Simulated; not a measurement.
Reaction (formal exchange of groups at the Si–N bond): `C=C[Si](N)(O)O` + `C=C` → `C=C[Si](O)(O)C=C` + NH₃

Gas-phase electronic energies from the program, PBE0-D4/def2-TZVP geometries. CBS: MP2 limit from def2 TZ/QZ plus the TZ coupled-cluster correction, frozen cores. This one scheme is used for every species. DFT in def2-TZVPP. One conformer a species, not always the lowest.

(1) Is it downhill or uphill in electronic energy at CCSD(T)/CBS, and by how much? (Estimate.)

(2) What do these levels give: PBE0-D4, PBE0, CCSD/def2-TZVPP, CCSD(T)/def2-TZVPP, MP2/def2-QZVPP, SCS-MP2/def2-QZVPP? (Best estimate.)

Largest T1 diagnostic among the species: 0.012.

Results:

(1) The calculation gave: Uphill: ΔE = +60.5 kJ/mol.

(2) The program gave: PBE0-D4 57.2, PBE0 60.2, CCSD/def2-TZVPP 63.2, CCSD(T)/def2-TZVPP 60.4, MP2/def2-QZVPP 59.7, SCS-MP2/def2-QZVPP 61.8 kJ/mol.

From PBE to PBE0 (25 % exact exchange), in def2-TZVPP and without D4, ΔE moves by +3.9 kJ/mol. In def2-TZVPP, CCSD(T) changes the Hartree–Fock value by −14.2 kJ/mol (the triples alone add −2.7 kJ/mol) and MP2 changes it by −15.1 kJ/mol.

Wall-clock times of runs on species here: PBE0-D4/def2-TZVP relaxation (4 runs), 2.4 to 76 s each. They ran on 2 threads of AMD EPYC 7R13, plus one NVIDIA H100 GPU for 2 of the runs. Shared hosts and GPUs; development build.
